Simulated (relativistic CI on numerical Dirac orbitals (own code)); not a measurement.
Calculated at this level of theory: Dirac-Coulomb-Breit CI, separate exchange-only KLI orbitals for each configuration, model QED, unscaled Slater integrals (own radial code, finite nucleus).

The strongest absorption lines from the ground level of an ion, among the configurations computed and to levels below about 309 eV (vacuum wavelength in nm, gf): 6.5233 (1.9), 8.9544 (8.1), 8.9718 (5.2), 9.0119 (3.3), 9.0802 (0.92), 11.902 (1.2), 12.128 (4.6), 12.329 (2.3).

Which ion is it?
A. Fr20+
B. Bi16+
C. Fr22+
D. Fr18+

A. Fr20+ has 67 electrons and the ground level 4f14 5s2 5p5 2P°_3/2; the strongest line goes to 4f14 5s2 5p4 5d 2D_5/2. The pattern of lines fixes the number of electrons, and along that sequence the line energies rise steadily with the charge (about as its square where n changes within one kind of shell, about linearly where n is kept but much faster in heavy ions where fine structure, which grows about as Z⁴, sets the gap, and irregularly where shells cross), which fixes Z. Configurations outside the model, such as inner-shell arrays, can give stronger lines. At this charge energies of transitions that change n are usually good to better than 1 %, and those within a shell (Δn = 0) to a few per cent.

LS names give the leading component of a level, which can be under half, so a name can repeat, a term be missing and a line seem to break the LS rules.

The calculation behind this took 3.6 s (wall time) on one thread of Intel Xeon Platinum 8259CL (Skylake/Cascade Lake). The host was shared, so the time is rough.
